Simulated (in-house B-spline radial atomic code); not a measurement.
Orbital energies and mean radii along the 76-electron series, configuration 1s2 2s2 2p6 3s2 3p6 3d10 4s2 4p6 4d10 4f14 5s2 5p6 5d3/2(4) 5d5/2(4). The effective charge is n√(-2ε), a non-relativistic measure. Computed with a B-spline radial code for spherical atoms: Dirac-Hartree-Fock, jj configuration that fills j = l - 1/2 first, finite nuclei.

```
  ion    Z  energy of 4f5/2 (Eh)  mean radius of 4f5/2 (bohr)  energy of 5p3/2 (Eh)  mean radius of 5p3/2 (bohr)  effective charge of 4f5/2
Md25+  101               -46.829                      0.29325               -32.416                      0.61779                     38.711
No26+  102                -49.49                      0.28817               -34.242                      0.60609                     39.796
Lr27+  103               -52.216                      0.28326               -36.113                      0.59483                     40.877
Rf28+  104               -55.005                      0.27853               -38.029                      0.58399                     41.954
Db29+  105               -57.858                      0.27396               -39.989                      0.57354                     43.028
```

Task: How does the screening of 4f5/2 change?

Result: Z less the effective charge goes from 62.29 at Z = 101 to 61.97 at Z = 105.

Run times: 5 timed runs behind this needed 0.74 to 1.2 s of wall time each (median 1.2 s), on one thread (processor not recorded).
